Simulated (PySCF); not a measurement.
Ga(F)(Me)2(OH2) (C₂H₈FGaO), SMILES O.[CH3][Ga]([CH3])[F] (of its parts, which are bonded in the computed structure), neutral, multiplicity 1. Atoms are numbered in the order given.

```xyz
13

Ga     0.1074     0.2220     0.0727
F      0.9849    -0.7990    -1.1651
C      0.7358    -0.1661     1.8921
H      1.1245    -1.1936     1.9631
H     -0.0654    -0.0371     2.6367
H      1.5541     0.5167     2.1691
C     -0.7370     1.7888    -0.7361
H     -1.4400     2.2795    -0.0466
H     -1.2828     1.4934    -1.6443
H      0.0284     2.5260    -1.0242
O     -1.2794    -1.4057    -0.2843
H     -1.2833    -2.0559     0.4293
H     -0.5869    -1.7101    -0.9121
```
Charge 0, spin multiplicity 1.

The structure is a stationary point at PBE0-D3(BJ)/def2-SVP.

Two levels are set side by side: PBE/pcSseg-1 (PySCF) and PBE0/pcSseg-1 (PySCF). GIAO shifts against CFCl3 (¹⁹F), H2O (¹⁷O), TMS (¹H), TMS (¹³C) at the same level; non-relativistic, no solvent, atoms listed together averaged. Differences are taken from unrounded values.

| quantity | PBE0 |
|---|---|
| δ(¹⁹F) of F2 (ppm) | -172.3 |
| δ(¹³C) of C3, C7 (ppm) | -6.1 |
| δ(¹⁷O) of O11 (ppm) | 56.2 |

Q: What does PBE give, and how far is it from PBE0? (The exact figures need the calculation; the answer reports its results.)

A: 
```csv
quantity,PBE,PBE minus PBE0
δ(¹⁹F) of F2 (ppm),-177.9,-5.6
"δ(¹³C) of C3, C7 (ppm)",-4.8,1.3
δ(¹⁷O) of O11 (ppm),65.8,9.6
```

Rough cost on one machine, each run with all the roots and properties that it gave: PBE0 against PBE within a factor of 2.
